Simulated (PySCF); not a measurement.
# What moves σ(Si)?

GIAO PBE0/pcSseg-1 on GFN2-xTB geometries (PySCF 2.14.0 with density-fitted response routines, gas phase, non-relativistic):

```csv
SMILES,Hirshfeld charge (e) of Si,σ(Si) (ppm)
CC(C)[C@H](C=O)C[SiH2]Cl,0.325,366.5
CC1=C(C=O)C[Si@H](Cl)C1,0.379,333.3
CC/C(C)=C(\C=O)C[SiH2]Cl,0.297,398.1
CC(C)=C(C=O)OC[SiH2]Cl,0.351,366.6
CC(C)=C(C=O)[C@H](C)[SiH2]Cl,0.308,372.7
CC(C)=C(C=O)C[SiH2]F,0.429,337.9
CC1=C(C=O)[C@@H]([SiH2]Cl)C1,0.340,366.2
CO/C(C)=C(/C=O)C[SiH2]Cl,0.332,362.8
CC(C)=C(C=O)C[SiH2]CCl,0.288,409.1
CC1=C(C[SiH2]Cl)C(=O)C1,0.358,365.0
CC(C)=C(C=O)C[SiH2]Cl,0.297,398.1
```

**Question.** Fit σ(Si) as a line in the Hirshfeld charge of Si. How well does it hold?

**Answer.** σ = 540.5 − 504.5 x, with x in e; correlation -0.89, rms deviation 10.2 ppm, largest 15.9 ppm at `CC1=C(C=O)C[Si@H](Cl)C1`. A charge says how many electrons sit at the atom, not how easily they circulate, so such a line holds only within like compounds.

**Question.** A further member, `CC(C)=C(C=O)CC[SiH2]Cl`, has x = 0.353. What does the line predict, and what does the calculation give?

**Answer.** The line gives 362.4 ppm; the calculation 362.3 ppm, a difference of -0.1 ppm, within the usual scatter of the fit.

Timing: 12 timed runs behind this (PBE0/pcSseg-1 NMR shielding; inputs of 18 to 23 atoms) took 47 s to 2.5 min of wall time each (median 80 s), on one thread of Arm Neoverse N1 or Arm Neoverse V1. The hosts were shared with other jobs, which can slow a run.
